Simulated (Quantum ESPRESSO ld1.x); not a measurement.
The numbers below are computed, except where a source is named.
All-electron atom: Md IV in [Rn] 5f12 (the NIST ground configuration). Level of theory: Dirac Kohn-Sham, relativistic LDA (MacDonald-Vosko exchange, VWN5 correlation), spin-unpolarised, spherical densities, point nucleus; open shells are shared between the two j in proportion to 2j + 1 (ld1.x of Quantum ESPRESSO 7.5).

Normalised radial functions P(r) = r R(r) (large component), r in bohr:

r            5f7/2
0.0005785   0.0000
0.0007903   0.0000
0.00108     0.0000
0.001475    0.0000
0.002015    0.0000
0.002753    0.0000
0.003761    0.0000
0.005138    0.0000
0.007019    0.0001
0.009513    0.0002
0.013       0.0006
0.01775     0.0017
0.02426     0.0050
0.03314     0.0140
0.04527     0.0365
0.06185     0.0870
0.08449     0.1851
0.1154      0.3382
0.1564      0.4998
0.2137      0.5563
0.292       0.3461
0.3989     -0.1588
0.5449     -0.7341
0.7444     -1.0424
1.017      -0.9682
1.389      -0.6776
1.898      -0.3754
2.572      -0.1649
3.514      -0.0500
4.801      -0.0091
6.559      -0.0008
8.961      0.0000

5f7/2: eigenvalue -34.884 eV, 1 radial node at r = 0.366 bohr, <r> = 1.05 bohr, 90 % of the charge inside 1.67 bohr.

Timing: the run behind this took 1.1 s of wall time on one thread (processor not recorded).
